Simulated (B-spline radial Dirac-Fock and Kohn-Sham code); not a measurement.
**Es: non-radiative channels of the 4p1/2 vacancy**

System: neutral einsteinium in the configuration [Rn] 5f9 6d2 7s2 (an excited configuration).

The computed values come from a radial finite-basis atomic code: independent-particle rates on relativistic LDA orbitals of the hole state (multipoles up to L = 3, Coulomb Auger matrix elements, transition energies from Dirac-Fock). Kinetic energies are configuration averages from the vacuum level; the two-hole energies are estimated from single-hole states.

| transition | kinetic energy (eV) | width (meV) | share (%) |
| --- | --- | --- | --- |
| N2-N4N6 | 44.24 | 506 | 4.2 |
| N2-N4N7 | 57.44 | 1750 | 14.4 |
| N2-N5N6 | 104.4 | 971 | 8.0 |
| N2-N4O1 | 180.3 | 737 | 6.1 |
| N2-N4O2 | 263.0 | 614 | 5.1 |
| N2-N5O2 | 325.7 | 502 | 4.1 |
| N2-N4O3 | 354.3 | 658 | 5.4 |
| N2-N4O5 | 491.7 | 474 | 3.9 |
| N2-N6O2 | 731.8 | 426 | 3.5 |
| N2-N7O2 | 748.3 | 645 | 5.3 |

Coster-Kronig rates are the weakest part of this model and often come out 1.5 to 2.5 times too large. Super-Coster-Kronig decay this fast strains the one-particle picture, and such widths tend to come out too large. The listed channels hold 60 % of the non-radiative rate. Summed by principal shells, of 12.1 eV in all: NNO 57.3 %, NNN 31.0 %, NNP 6.3 %, NOO 4.3 %, NOP 0.8 %, NNQ 0.3 %.
